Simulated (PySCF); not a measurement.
## Substituent effects on chemical shifts

Parent skeleton `[CH2:1]=[CH:2][SiH2:3][CH:4]([CH3:5])[Cl:6]`; one hydrogen on atom 4 is replaced by X. Hydrogens on one atom are averaged.

- PBE0/pcSseg-1 with gauge-including orbitals
- GFN2-xTB structure
- program: PySCF
- no relativistic terms, averaged over atoms made equivalent by symmetry, fast rotation or ring inversion, single conformer, no solvent

Referencing at the same level of theory: TMS for $^{13}$C and $^{29}$Si and $^{1}$H; $^{35}$Cl against HCl.

Known members:
| X | C1 | C2 | Si3 | C4 | C5 | Cl6 | H(C1) | H(C2) | H(Si3) |
| --- | --- | --- | --- | --- | --- | --- | --- | --- | --- |
| CH2F | 146.4 | 139.1 | -30.1 | 57.6 | 27.3 | 164.5 | 6.48 | 6.84 | 4.53 |
| CH2OH | 146.5 | 138.5 | -31.9 | 68.8 | 24.8 | 149.7 | 6.47 | 6.81 | 4.35 |
| cPr | 145.6 | 138.3 | -40.7 | 62.0 | 30.7 | 129.6 | 6.43 | 6.59 | 4.50 |
| CH2CN | 148.6 | 138.0 | -30.4 | 59.1 | 29.8 | 224.8 | 6.68 | 6.70 | 4.63 |
| Cl | 146.3 | 139.5 | -25.7 | 87.7 | 37.0 | 312.7 | 6.46 | 6.63 | 4.62 |

Four more derivatives gave (δ, ppm):
```json
{"compound": "1", "C1": "148.6", "C2": "136.5", "Si3": "-30.0", "C4": "59.9", "C5": "27.5", "Cl6": "216.2", "H(C1)": "6.66", "H(C2)": "6.64", "H(Si3)": "4.54"}
{"compound": "2", "C1": "145.3", "C2": "140.6", "Si3": "-25.1", "C4": "62.5", "C5": "27.2", "Cl6": "173.9", "H(C1)": "6.41", "H(C2)": "6.81", "H(Si3)": "4.42"}
{"compound": "3", "C1": "145.0", "C2": "140.0", "Si3": "-27.4", "C4": "65.4", "C5": "21.7", "Cl6": "222.2", "H(C1)": "6.45", "H(C2)": "6.84", "H(Si3)": "4.53"}
{"compound": "4", "C1": "145.4", "C2": "139.6", "Si3": "-28.0", "C4": "52.1", "C5": "32.2", "Cl6": "285.6", "H(C1)": "6.47", "H(C2)": "6.78", "H(Si3)": "4.46"}
```

Task: Their substituents are C2H5, CH2Cl, iPr, propynyl. Which is which?

Result: 1: X = CH2Cl (C=C[SiH2][C@](C)(Cl)CCl); 2: X = C2H5 (C=C[SiH2][C@@](C)(Cl)CC); 3: X = iPr (C=C[SiH2][C@@](C)(Cl)C(C)C); 4: X = propynyl (C=C[SiH2][C@@](C)(Cl)C#CC).

Timing: 9 timed runs behind this (PBE0/pcSseg-1 NMR shielding; inputs of 15 to 24 atoms) needed 24 s to 1.7 min of wall time each (median 48 s), on one thread of Arm Neoverse N1 or Arm Neoverse V1. The hosts were shared, so the times are rough.
